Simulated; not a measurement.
U6+, configuration [Rn] (the NIST ground configuration).

Calculated with a radial shooting solver on a logarithmic mesh with Libxc functionals: scalar-relativistic Kohn-Sham, PBE, spin-polarised, spherical densities, finite nucleus; Fermi nuclear charge, rms radius 5.8571 fm.

Energy parts (Ry):
total: -55909.5282
kinetic: 65662.1510
electron-nucleus: -140967.6542
Hartree: 20333.7486
exchange-correlation: -937.7736

Orbitals (lengths in bohr, moments of r in powers of bohr):
orbital,occ.,eigenvalue (Ry),<1/r>
1s,2,-8525.459,122.5
2s,2,-1598.835,28.89
2p,6,-1330.298,24.15
3s,2,-407.9718,10.65
3p,6,-333.3728,9.319
3d,10,-268.3929,8.647
4s,2,-108.1468,4.650
4p,6,-83.75506,4.094
4d,10,-59.12708,3.698
4f,14,-33.03433,3.355
5s,2,-28.31878,2.101
5p,6,-20.73749,1.818
5d,10,-12.68976,1.521
5f,0,-5.27166,1.068
6s,2,-8.41344,0.9501
6p,6,-6.32431,0.7981
7s,0,-3.65054,0.4815

The highest occupied level is 6p at -86.047 eV. Summed over all electrons, <r^2> = 40.36 bohr^2, which gives a Langevin (diamagnetic) susceptibility term of -32 x 10^-6 cm^3/mol. The density falls to 0.001 e/bohr^3 at r = 3.19 bohr. The electron density at the nucleus is 6.766e+06 e/bohr^3 (large components only). For comparison, the ionisation energy in NIST's Atomic Spectra Database is 89 eV (theoretical). In exact Kohn-Sham theory the highest level is minus the ionisation energy, but local and semilocal functionals leave it too shallow, through self-interaction and a potential that decays too fast; potentials with the right tail come closer.

Beside tabulated values, note that scalar-relativistic runs lack spin-orbit coupling.

The run behind this took 0.4 s on one thread (processor not recorded).
